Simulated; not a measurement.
Au, 79 electrons, occupied as [Xe] 4f14 5d8 6s1 6d2 (not the ground configuration).

Calculated with a radial shooting solver on a logarithmic mesh with Libxc functionals: scalar-relativistic Kohn-Sham, PBEsol, spin-polarised, spherical densities, finite nucleus; open shells are filled with parallel spins first (spin-orbit coupling, left out, can overturn this in heavy ions); Fermi nuclear charge, rms radius 5.4371 fm.

Energy parts (eV):
total: -517054.93
kinetic: 578143.52
electron-nucleus: -1285235.33
Hartree: 199733.63
exchange-correlation: -9696.75

Orbitals (lengths in bohr, moments of r in powers of bohr; r(max) is where P^2 peaks):
[
 {"orbital": "1s up", "occ.": "1", "eigenvalue (eV)": "-80729.11", "<r^2>": "0.0003935", "<1/r>": "95.67", "r(max)": "0.01043"},
 {"orbital": "1s down", "occ.": "1", "eigenvalue (eV)": "-80729.08", "<r^2>": "0.0003935", "<1/r>": "95.67", "r(max)": "0.01043"},
 {"orbital": "2s up", "occ.": "1", "eigenvalue (eV)": "-14258.67", "<r^2>": "0.005999", "<1/r>": "22.44", "r(max)": "0.06020"},
 {"orbital": "2s down", "occ.": "1", "eigenvalue (eV)": "-14258.50", "<r^2>": "0.005999", "<1/r>": "22.44", "r(max)": "0.06020"},
 {"orbital": "2p up", "occ.": "3", "eigenvalue (eV)": "-12334.86", "<r^2>": "0.005048", "<1/r>": "19.97", "r(max)": "0.04982"},
 {"orbital": "2p down", "occ.": "3", "eigenvalue (eV)": "-12334.72", "<r^2>": "0.005048", "<1/r>": "19.97", "r(max)": "0.04982"},
 {"orbital": "3s up", "occ.": "1", "eigenvalue (eV)": "-3377.624", "<r^2>": "0.03869", "<1/r>": "8.318", "r(max)": "0.1697"},
 {"orbital": "3s down", "occ.": "1", "eigenvalue (eV)": "-3377.541", "<r^2>": "0.03869", "<1/r>": "8.318", "r(max)": "0.1697"},
 {"orbital": "3p up", "occ.": "3", "eigenvalue (eV)": "-2819.327", "<r^2>": "0.03976", "<1/r>": "7.591", "r(max)": "0.1690"},
 {"orbital": "3p down", "occ.": "3", "eigenvalue (eV)": "-2819.239", "<r^2>": "0.03976", "<1/r>": "7.591", "r(max)": "0.1690"},
 {"orbital": "3d up", "occ.": "5", "eigenvalue (eV)": "-2221.463", "<r^2>": "0.03293", "<1/r>": "7.145", "r(max)": "0.1376"},
 {"orbital": "3d down", "occ.": "5", "eigenvalue (eV)": "-2221.332", "<r^2>": "0.03293", "<1/r>": "7.145", "r(max)": "0.1376"},
 {"orbital": "4s up", "occ.": "1", "eigenvalue (eV)": "-745.4010", "<r^2>": "0.1871", "<1/r>": "3.566", "r(max)": "0.3828"},
 {"orbital": "4s down", "occ.": "1", "eigenvalue (eV)": "-745.2227", "<r^2>": "0.1871", "<1/r>": "3.566", "r(max)": "0.3828"},
 {"orbital": "4p up", "occ.": "3", "eigenvalue (eV)": "-562.2275", "<r^2>": "0.2138", "<1/r>": "3.220", "r(max)": "0.4029"},
 {"orbital": "4p down", "occ.": "3", "eigenvalue (eV)": "-562.0529", "<r^2>": "0.2137", "<1/r>": "3.220", "r(max)": "0.4029"},
 {"orbital": "4d up", "occ.": "5", "eigenvalue (eV)": "-341.9919", "<r^2>": "0.2430", "<1/r>": "2.886", "r(max)": "0.4104"},
 {"orbital": "4d down", "occ.": "5", "eigenvalue (eV)": "-341.7872", "<r^2>": "0.2428", "<1/r>": "2.886", "r(max)": "0.4104"},
 {"orbital": "5s up", "occ.": "1", "eigenvalue (eV)": "-124.7319", "<r^2>": "0.9597", "<1/r>": "1.463", "r(max)": "0.8477"},
 {"orbital": "5s down", "occ.": "1", "eigenvalue (eV)": "-123.6327", "<r^2>": "0.9549", "<1/r>": "1.468", "r(max)": "0.8464"},
 {"orbital": "4f up", "occ.": "7", "eigenvalue (eV)": "-97.4472", "<r^2>": "0.3016", "<1/r>": "2.462", "r(max)": "0.3753"},
 {"orbital": "4f down", "occ.": "7", "eigenvalue (eV)": "-97.1657", "<r^2>": "0.3003", "<1/r>": "2.464", "r(max)": "0.3753"},
 {"orbital": "5p up", "occ.": "3", "eigenvalue (eV)": "-75.9546", "<r^2>": "1.282", "<1/r>": "1.245", "r(max)": "0.9512"},
 {"orbital": "5p down", "occ.": "3", "eigenvalue (eV)": "-74.5956", "<r^2>": "1.272", "<1/r>": "1.251", "r(max)": "0.9492"},
 {"orbital": "5d up", "occ.": "5", "eigenvalue (eV)": "-21.4609", "<r^2>": "2.515", "<1/r>": "0.8891", "r(max)": "1.192"},
 {"orbital": "5d down", "occ.": "3", "eigenvalue (eV)": "-19.6957", "<r^2>": "2.498", "<1/r>": "0.8948", "r(max)": "1.186"},
 {"orbital": "6s up", "occ.": "1", "eigenvalue (eV)": "-15.8050", "<r^2>": "6.487", "<1/r>": "0.5315", "r(max)": "2.104"},
 {"orbital": "6s down", "occ.": "0", "eigenvalue (eV)": "-13.9704", "<r^2>": "6.706", "<1/r>": "0.5236", "r(max)": "2.111"},
 {"orbital": "6d up", "occ.": "2", "eigenvalue (eV)": "-1.3322", "<r^2>": "49.42", "<1/r>": "0.1861", "r(max)": "5.654"}
]

The highest occupied level is 6d up at -1.332 eV. The configuration is held as typed, so some empty levels lie below it. Spin moment in Bohr magnetons: 5. The spin density at the nucleus is 192.4 e/bohr^3 (1s 0.4, 2s -1.2, 3s 0.0, 4s 1.3, 5s -11.4, 6s 203.2). The electron density at the nucleus is 2.299e+06 e/bohr^3 (large components only). The density falls to 0.001 e/bohr^3 at r = 5.37 bohr. Summed over all electrons, <r^2> = 144.0 bohr^2, which gives a Langevin (diamagnetic) susceptibility term of -114 x 10^-6 cm^3/mol.

Cost: the calculation behind this took 0.41 s of wall time on one thread (processor not recorded).
